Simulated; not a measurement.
Cost and result for the atomization energy of CH9BOSi2 (`COB[SiH2][SiH3]`) (14 atoms, 13 bonds).

Z-matrix (Å, degrees):
```
C
O 1 1.416
H 1 1.093 2 111.1
H 1 1.091 2 108.7 3 -120.8
H 1 1.091 2 108.7 3 120.9
B 2 1.340 1 122.5 3 0.4
Si 6 2.021 2 118.6 1 177.4
H 6 1.207 2 119.1 1 -0.1
Si 7 2.344 6 108.4 2 -98.0
H 7 1.491 6 113.2 2 22.1
H 7 1.492 6 111.1 2 144.3
H 9 1.488 7 111.6 6 -179.5
H 9 1.489 7 110.3 6 60.1
H 9 1.489 7 110.3 6 -59.1
```

Total charge 0; spin multiplicity 1. Geometry: relaxed with PBE0-D4/def2-TZVP. It is one conformer, not always the lowest. Program: an electronic-structure code. All runs use 4 threads of an Arm Neoverse V2 on a shared host. Times are those of one run each, without the atoms' runs, and a repeat can differ threefold. Electronic energies, without spin–orbit coupling; frozen cores. CCSD(T)/CBS adds CCSD(T) − MP2 in def2-TZVPP to the MP2 limit, and its time is that of the two runs behind it. T1 = 0.015. B3LYP takes the VWN-RPA correlation (the form of Gaussian; ORCA's B3LYP/G).

CCSD(T)/CBS is a level of theory with its own doubt, some kJ/mol a heavy atom from the limit and from the frozen cores, so smaller differences don't rank the functionals.

```
                             level  functions  wall time  atomization (kcal/mol)  difference from CCSD(T)/CBS  per bond
   PBE-D4/def2-TZVPP (with forces)        303        3 s                  1143.7                          7.6       0.6
                PBE0-D4/def2-TZVPP        303      4.1 s                  1132.8                         -3.3      -0.3
r2SCAN-D4/def2-TZVPP (with forces)        303        6 s                  1140.7                          4.6       0.3
 B3LYP-D4/def2-TZVPP (with forces)        303      6.5 s                  1139.0                          2.9       0.2
                 B2PLYP/def2-TZVPP        303        8 s                  1124.4                        -11.7      -0.9
                ωB97X-V/def2-TZVPP        303       11 s                  1143.8                          7.7       0.6
  ωB97M-V/def2-TZVPP (with forces)        303       16 s                  1138.8                          2.7       0.2
                    MP2/def2-QZVPP        581       33 s                  1128.7                         -7.4      -0.6
                CCSD(T)/def2-TZVPP        303     16 min                  1109.8                        -26.3      -2.0
                 CCSD(T)/CBS(def2)          –     17 min                  1136.1                          0.0       0.0
```

In def2-TZVPP, CCSD(T) changes the Hartree–Fock value by +248.4 kcal/mol (the triples alone add +12.4 kcal/mol) and MP2 changes it by +251.6 kcal/mol; breaking electron pairs costs correlation energy, which Hartree–Fock lacks. From PBE to PBE0 (25 % exact exchange), in def2-TZVPP and without D4, the atomization energy moves by −10.0 kcal/mol: exact exchange takes away binding that semilocal exchange gives to molecules. The D4 term adds +10.3 kcal/mol with B3LYP and +5.5 kcal/mol with PBE0; it sums over pairs of atoms, weighted by their polarisabilities, and B3LYP, whose exchange is more repulsive, gets the larger term.
